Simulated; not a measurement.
A set of 12 reactions (group exchange), with CCSD(T)/CBS values in kJ/mol:

```csv
reaction,ΔE
`C=C[Se][SiH2]C` + `CCN` → `C=C[Se]CC` + `C[SiH2]N`,-24.5
`N[SiH2]N[SiH2]O` + `CBN` → `CB(N)[SiH2]O` + `N[SiH2]N`,105.2
`B[Se][SiH2]Cl` + `CC1=C(F)C1` → `B[Se][SiH2]F` + `CC1=C(Cl)C1`,-76.2
`OC(F)(S)[SiH2]Cl` + `F/C=C/C(F)F` → `OC(F)([SiH3])S` + `F/C(Cl)=C\C(F)F`,152.0
`B[Se][SiH2]Cl` + `COC` → `BCOC` + `Cl[SiH2][SeH]`,92.5
`C/C(F)=[CH]/[GeH3]` + `C1[SiH2]S1` → `[GeH3][SiH]1CS1` + `C=C(C)F`,-30.5
`CC([SiH3])BF` + `C=C(F)S` → `C=C([SiH3])S` + `CC(F)BF`,9.8
`O[B](O)[SbH2]` + `CC(N)F` → `C[CH](N)[SbH2]` + `OB(O)F`,-151.9
`CC(F)(F)CF` + `O[SiH](O)O` → `O[Si](O)(O)CF` + `CC(F)F`,-2.7
`C[Se][GeH2][F]` + `OCCCF` → `FC[CH2][GeH2][F]` + `C[Se]CO`,66.8
`[SiH3][O][AlH][SiH3]` + `C[SiH]1[BH][AlH]1` → `C[Si]1([SiH3])[BH][AlH]1` + `[OH][AlH][SiH3]`,54.0
`C#CC[SiH2]F` + `COCI` → `F[SiH2]OCI` + `C#CCC`,-137.1
```

Gas-phase electronic energies from the program, PBE0-D4/def2-TZVP geometries. CCSD(T)/CBS adds triple-zeta CCSD(T) − MP2 to the extrapolated MP2 energy (def2 sets, frozen cores). This one scheme is used for every species. Double bonds are as drawn, so ΔE can hold a change between cis and trans. Functionals use def2-TZVPP. B3LYP here is the variant with VWN-RPA as its local correlation; programs differ in this. def2 core potentials past Kr. For Ge, I, Sb, Se outer-core shells are correlated without core-valence functions, which leaves a few kJ/mol of doubt a bond. Scalar relativity is left out up to krypton. One conformer a species, not always the lowest. Close contacts that the SMILES don't draw, and that count in the energies: H···Al 1.90 Å in `C[Si]1([SiH3])[BH][AlH]1`.

Give the mean, mean absolute and largest difference (level minus CCSD(T)/CBS, kJ/mol) for: r2SCAN-D4, PBE0-D4, B3LYP-D4, ωB97X-V, ωB97M-V, B2PLYP, PBE, r2SCAN, MP2/def2-TZVPP, SCS-MP2/def2-TZVPP, CCSD(T)/def2-TZVPP, HF/def2-QZVPP, HF/CBS(def2), CCSD/CBS(def2). (Estimate.)

The calculation gave: 
```json
{"level": "r2SCAN-D4", "mean": "0.6", "mean absolute": "5.5", "largest": "9.8"}
{"level": "PBE0-D4", "mean": "0.2", "mean absolute": "8.9", "largest": "-19.5"}
{"level": "B3LYP-D4", "mean": "0.3", "mean absolute": "4.4", "largest": "7.2"}
{"level": "ωB97X-V", "mean": "2.2", "mean absolute": "4.9", "largest": "16.1"}
{"level": "ωB97M-V", "mean": "2.6", "mean absolute": "4.5", "largest": "10.7"}
{"level": "B2PLYP", "mean": "1.0", "mean absolute": "3.0", "largest": "10.2"}
{"level": "PBE", "mean": "-0.9", "mean absolute": "12.5", "largest": "-24.6"}
{"level": "r2SCAN", "mean": "0.7", "mean absolute": "5.6", "largest": "9.9"}
{"level": "MP2/def2-TZVPP", "mean": "0.2", "mean absolute": "4.5", "largest": "-7.9"}
{"level": "SCS-MP2/def2-TZVPP", "mean": "0.9", "mean absolute": "4.5", "largest": "14.4"}
{"level": "CCSD(T)/def2-TZVPP", "mean": "0.5", "mean absolute": "1.8", "largest": "-4.4"}
{"level": "HF/def2-QZVPP", "mean": "6.1", "mean absolute": "11.8", "largest": "43.2"}
{"level": "HF/CBS(def2)", "mean": "6.1", "mean absolute": "11.8", "largest": "43.5"}
{"level": "CCSD/CBS(def2)", "mean": "0.6", "mean absolute": "2.0", "largest": "6.7"}
```

The largest T1 diagnostic in the set is 0.016, for `C[Si]1([SiH3])[BH][AlH]1` (customary mark 0.02).

CCSD(T)/CBS is a level of theory with its own doubt, and the functionals carry their triple-zeta basis error, so these figures describe this set and don't rank the functionals.

Wall times of runs on species here (6 to 13 atoms): PBE0-D4/def2-TZVPP single point (47 runs), 1.1 to 6 s each on 2 to 4 threads, plus one NVIDIA H100 GPU for 2 of the runs; r2SCAN-D4/def2-TZVPP single point (47 runs), 1.6 to 8.5 s each on 2 to 4 threads, plus one NVIDIA H100 GPU for 2 of the runs; B97M-V/def2-TZVPP single point (29 runs), 3.3 to 16 s each on 2 to 4 threads; CCSD(T)/def2-QZVPP single point, 12 s on one NVIDIA H100 GPU, with 2 threads; PBE0-D4/def2-TZVP relaxation (47 runs), 6 s to 2.2 min each on 2 to 4 threads, plus one NVIDIA H100 GPU for 2 of the runs; CCSD(T)/def2-TZVPP single point (47 runs), 3.8 s to 6.5 min each on 2 to 4 threads, plus one NVIDIA H100 GPU for 3 of the runs. They ran on various AMD EPYC, Arm Neoverse and Intel Xeon processors (where recorded). Some hosts and some GPUs were shared with other jobs. The program was a development build.
